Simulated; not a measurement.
Correlation energies from several functionals, in hartree. Species: B2+ [He] 2s1; Sc3+ [Ar]. All-electron calculation, non-relativistic Kohn-Sham, LDA (Slater exchange, Perdew-Wang correlation), spin-polarised, spherical densities, point nucleus. Program: a radial shooting solver on a logarithmic mesh with Libxc functionals. Every spin shell is full or empty, so the densities are truly spherical. Functionals are evaluated on that one density, not self-consistently.

functional        B2+      Sc3+
PW92         -0.18911   -1.5503
VWN5         -0.19005   -1.5576
PZ           -0.18828   -1.5473
Chachiyo     -0.18556   -1.5245
PBE         -0.055281  -0.75294
PBEsol      -0.071039  -0.87375
P86         -0.057467  -0.85975
AM05         -0.16542   -1.4121
OP (B88)    -0.072786  -0.78416
TPSS        -0.053467  -0.75735
SCAN        -0.052941  -0.73772
B95         -0.067942  -0.90520
Tao-Mo      -0.038283  -0.69895

Run times: of two timed runs behind this, the shorter needed 0.06 s of wall time and the longer 0.11 s, on one thread (processor not recorded).
